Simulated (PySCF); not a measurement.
Someone meant to run CCSD/6-31G (PySCF) on C$_{2}$H$_{7}$Al, charge +1, doublet, geometry from GFN2-xTB (such geometries of metal compounds can be far from the true shape) (a state made from the parent by changing its charge; the spin is typed, not shown lowest).

Here is a job for PySCF.
```python
from pyscf import gto, scf, cc

mol = gto.M(
    atom='''
Al    0.21245422   -0.05862416   -0.17834376
C    -0.47701543   -1.82207545    0.47936475
H     0.14271414   -2.58097180   -0.02812227
H    -1.53135447   -1.97330328    0.21413471
H    -0.36344163   -1.92419206    1.56641333
C     0.05422794    1.93877437   -0.12417154
H     0.87129886    2.30998632   -0.76612119
H     0.17831252    2.33333941    0.89258143
H    -0.90900968    2.27988746   -0.52519064
H     1.38630040   -0.38282564   -1.16638584
''',
    basis='6-31g',
    charge=1,
    spin=2,
    verbose=4,
)

mf = scf.UHF(mol)
mf.kernel()

mycc = cc.CCSD(mf)
mycc.kernel()
print('E(CCSD) = %.10f' % mycc.e_tot)
```

The log (banner, timings and long lists left out):

```
Traceback (most recent call last):
  File "input.py", line 3, in <module>
  File "site-packages/pyscf/gto/mole.py", line 119, in M
  File "site-packages/pyscf/gto/mole.py", line 2604, in build
  File "site-packages/pyscf/gto/mole.py", line 2392, in nelec
RuntimeError: Electron number 31 and spin 2 are not consistent
Note mol.spin = 2S = Nalpha - Nbeta, not 2S+1
```

### Question
Why isn't this the intended calculation, and what should change?

### Answer
spin was given the multiplicity 2S+1, but PySCF reads 2S. The program stops before any SCF cycle: `RuntimeError: Electron number 31 and spin 2 are not consistent`. Mend: spin=1.
```diff
     charge=1,
-    spin=2,
+    spin=1,
 )
```
The mended run converges to -321.57569 Eh.
